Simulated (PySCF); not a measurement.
# A ladder of Hamiltonians for Mc(105+) (moscovium, charge +105)

Occupied: 1s1/2, 2s1/2, 2p1/2, 2p3/2. Hartree-Fock calculated with PySCF 2.14 in an uncontracted even-tempered set (15 s from 41 bohr⁻², ratio 2.7; 14 p from 50 bohr⁻², ratio 2.7), Gaussian nucleus throughout. NR is non-relativistic, sf-X2C the spin-free one-electron X2C Hamiltonian, X2C adds the bare one-electron spin-orbit term, X2C-SNSO screens it by Boettger's factors, DC is four-component Dirac-Coulomb, and the Gaunt and Breit terms are added at first order (total energies over the DC spinors, levels after relaxing the spinors in that mean field). QED terms are absent. Levels marked empty are virtual spinors of this ion.

```tsv
Hamiltonian	E (hartree)	E − E(DC) (hartree)	CPU seconds
NR	-25452.7683	6171.5727	0.23
sf-X2C	-31233.2377	391.1032	0.18
X2C	-31599.3455	24.9954	0.18
X2C-SNSO	-31582.8130	41.5279	0.18
DC	-31624.3409	0.0000	8.1
DC+Gaunt	-31557.0389	67.3021	13
DC+Breit	-31562.1253	62.2156	37
```

| level (eV) | NR | sf-X2C | X2C | X2C-SNSO | DC | DC+Gaunt | DC+Breit |
| --- | --- | --- | --- | --- | --- | --- | --- |
| 1s1/2 | -172470.9 | -220039.4 | -219737.0 | -219750.7 | -220260.4 | -219149.2 | -219212.2 |
| 2s1/2 | -40587.9 | -55198.8 | -55119.5 | -55122.9 | -55229.3 | -55078.4 | -55092.2 |
| 2p1/2 | -39982.2 | -44076.6 | -54540.2 | -54234.6 | -54386.2 | -54128.1 | -54145.0 |
| 2p3/2 | -39982.2 | -44076.6 | -41270.5 | -41313.6 | -41361.2 | -41238.2 | -41256.8 |
| 3s1/2 (empty) | -17313.5 | -21978.2 | -21963.1 | -21963.7 | -21989.4 | -21948.3 | -21953.8 |
| 3p1/2 (empty) | -17122.2 | -18846.3 | -21727.7 | -21647.5 | -21688.2 | -21622.4 | -21629.1 |
| 3p3/2 (empty) | -17122.2 | -18846.3 | -18025.7 | -18038.4 | -18049.2 | -18016.4 | -18023.1 |

```json
{"interval (eV)": "2p3/2 − 2p1/2", "X2C": "13270", "X2C-SNSO": "12920", "DC": "13030", "DC+Gaunt": "12890", "DC+Breit": "12890"}
{"interval (eV)": "3p3/2 − 3p1/2", "X2C": "3702", "X2C-SNSO": "3609", "DC": "3639", "DC+Gaunt": "3606", "DC+Breit": "3606"}
```

Weight of the small component: 1s1/2 0.221, 2s1/2 0.0558, 2p1/2 0.0565, 2p3/2 0.0423, 3s1/2 0.0219, 3p1/2 0.0219, 3p3/2 0.0182.

The whole ladder took 60 s of wall time on 1 thread of Neoverse-V2 (shared host), launched as `OMP_NUM_THREADS=1 python relrun3.py TASK.json OUT` (a driver that calls PySCF for each Hamiltonian).
